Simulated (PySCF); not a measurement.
Isomers of CH13NSi4, from PBE0-D3(BJ)/def2-SVP geometry optimisation, gas phase in PySCF 2.14.0. One conformer each, no zero-point energy, no frequencies.

Question: Which is lower in electronic energy at this level?
A. `[NH2:1][CH2:2][SiH2:3][SiH:4]([SiH3:5])[SiH3:6]` with H–N1–C2–Si3 166° and -75°, N1–C2–Si3–Si4 -46°, C2–Si3–Si4–Si5 -57°: A = 1340, B = 1126, C = 867.5 MHz, dipole 2.63 D
B. `[SiH3:1][CH2:2][SiH2:3][N:4]([SiH3:5])[SiH3:6]` with Si1–C2–Si3–N4 -33°, C2–Si3–N4–Si5 -67°: A = 1731, B = 950.0, C = 896.5 MHz, dipole 0.83 D

Answer: B. That is `[SiH3]C[SiH2]N([SiH3])[SiH3]`, 38.3 kcal/mol below the other.

```csv
SMILES,mapped SMILES,E (Eh),relative (kcal/mol),relative (kJ/mol),dipole (D)
[SiH3]C[SiH2]N([SiH3])[SiH3],[SiH3:1][CH2:2][SiH2:3][N:4]([SiH3:5])[SiH3:6],-1257.67528,0.0,0.0,0.83
NC[SiH2][SiH]([SiH3])[SiH3],[NH2:1][CH2:2][SiH2:3][SiH:4]([SiH3:5])[SiH3:6],-1257.61420,38.3,160.4,2.63
```

As drawn, the higher has an N–H bond and an Si–Si bond, which the lower lacks.

Of two timed runs behind this (PBE0-D3(BJ)/def2-SVP geometry optimisation; inputs of 19 atoms), the shorter took 86 s of wall time and the longer 4.2 min, on one thread (processor not recorded).
